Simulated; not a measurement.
Reactions of C2H2FNO, SMILES `O=C=NCF`.

Isolated molecules relaxed with PBE0-D4/def2-TZVP; ΔE leaves out vibrations. CCSD(T)/CBS adds triple-zeta CCSD(T) − MP2 to the extrapolated MP2 energy (def2 sets, frozen cores). This one scheme is used for every species, atoms too. No spin–orbit coupling; open shells (•) take unrestricted orbitals. Spin–orbit coupling would lower the free atoms: a little for C, F, O. Each species was taken in one conformer, which may not be the lowest.

Task: Order these by ΔE at CCSD(T)/CBS, lowest first. (Best estimate.)
A. `O=C=NCF` → `N=C(F)C=O`
B. `O=C=NCF` → `[CH2]F`• + `[N]=C=O`•
C. `O=C=NCF` → `FC1=NCO1`
D. `O=C=NCF` → `NC(F)=C=O`
E. `O=C=NCF` → `N#COCF`
F. `O=C=NCF` + `[CH3][AlH][SH]` → `[CH3][AlH][S]CF` + `N=C=O`
G. `O=C=NCF` → `N=C=C(O)F`
H. `O=C=NCF` → 2 C• + F• + 2 H• + N• + O•

Result: F (-0.01 eV), A (+0.58 eV), E (+1.10 eV), C (+1.32 eV), D (+1.49 eV), G (+1.97 eV), B (+4.35 eV), H (+31.59 eV).

Largest T1 diagnostic: 0.026, for `[N]=C=O`•, so its coupled-cluster energy is less sure.

Wall times of runs on species here (3 to 11 atoms): PBE0-D4/def2-TZVP relaxation (11 runs), 4.9 to 45 s each on 2 to 4 threads; PBE0-D4/def2-TZVP vibrational analysis (9 runs), 8 s to 2.4 min each on 2 threads. They ran on AMD EPYC 7R13 or Arm Neoverse V1 (where recorded). Some hosts were shared with other jobs. The program was a development build.
